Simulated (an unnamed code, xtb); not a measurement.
**CH2Cl2FGe+: which of two structures lies lower**

We compare I, `F[CH2][Ge+]([Cl])[Cl]`, a singlet, with II, a singlet given by its coordinates. Both are gas-phase species (loosely bound parts included), relaxed with B3LYP-D3(BJ)/def2-SVP; the shapes shown needn't be the lowest conformers.

I (Å):

```xyz
7

C    -1.3578   -1.0530    1.7529
Cl   -0.3210   -3.3394   -0.8200
Cl   -2.2345   -0.4752   -1.6647
F    -2.0507    0.0858    1.8420
Ge   -1.3037   -1.6084   -0.1805
H    -1.8386   -1.8913    2.2894
H    -0.3019   -0.9383    2.0588
```

II (Å):

```yaml
atoms:
  - { symbol: C, position_ang: [-0.6923, -1.0195, -1.0725] }
  - { symbol: Cl, position_ang: [1.4858, 0.6469, 1.7532] }
  - { symbol: Cl, position_ang: [-1.5974, -0.9832, 0.4954] }
  - { symbol: F, position_ang: [-0.0569, 0.1999, -1.1946] }
  - { symbol: Ge, position_ang: [-0.2854, 1.4806, 0.9275] }
  - { symbol: H, position_ang: [-1.4202, -1.1371, -1.8843] }
  - { symbol: H, position_ang: [0.0551, -1.8202, -1.0185] }
```

Close contacts (Å): C1–Cl3 1.81, C1–F4 1.38, Cl2–Ge5 2.12, Cl3–Ge5 2.82, C1–H6 1.10, C1–H7 1.10.

Task: Which of the two would you expect CCSD(T)/def2-SVP + ΔMP2/def2-TZVPP electronic energies to favour?

Result: Not settled: CCSD(T)/def2-SVP + ΔMP2/def2-TZVPP gives E(II) − E(I) = +0.053 eV, but this leans on the basis-set step: CCSD(T) alone gives −0.092 eV.

Level by level:

```tsv
level	geometry	E(II) − E(I) (eV)	departure from the last row (eV)	job, with rough time for the two
B3LYP-D3(BJ)/def2-SVP	B3LYP-D3(BJ)/def2-SVP	−0.275	−0.328	optimisation, 35 s
HF/def2-SVP	B3LYP-D3(BJ)/def2-SVP	−0.106	−0.159	part of the CCSD(T) run
MP2/def2-SVP	B3LYP-D3(BJ)/def2-SVP	+0.063	+0.010	part of the CCSD(T) run
CCSD(T)/def2-SVP	B3LYP-D3(BJ)/def2-SVP	−0.092	−0.145	single point
CCSD(T)/def2-SVP + ΔMP2/def2-TZVPP	B3LYP-D3(BJ)/def2-SVP	+0.053		single point, 20 s
```

B3LYP-D3(BJ)/def2-SVP, HF/def2-SVP, CCSD(T)/def2-SVP put the two in the other order. The largest departure from CCSD(T)/def2-SVP + ΔMP2/def2-TZVPP is that of B3LYP-D3(BJ)/def2-SVP, 0.328 eV. Levels run at GFN2-xTB geometries aren't shown. The last row adds to CCSD(T) the change of the MP2 difference between the two basis sets, here +0.145 eV, a large step that makes the value less sure.

With harmonic frequencies from B3LYP-D3(BJ)/def2-SVP (ideal gas, rigid rotor, one conformer each, 298.15 K, 1 atm): on the last row, ΔE + ΔZPE = +0.068 eV. A mode under 50 cm⁻¹ makes harmonic enthalpies and free energies unreliable, so none is given.

The correlated steps freeze 21 core orbitals; the filled d shell of Ge is correlated, in a basis made for valence electrons. Run with the unnamed code; the last row on 2 threads of Intel(R) Xeon(R) 6975P-C (Granite Rapids) on a shared host.
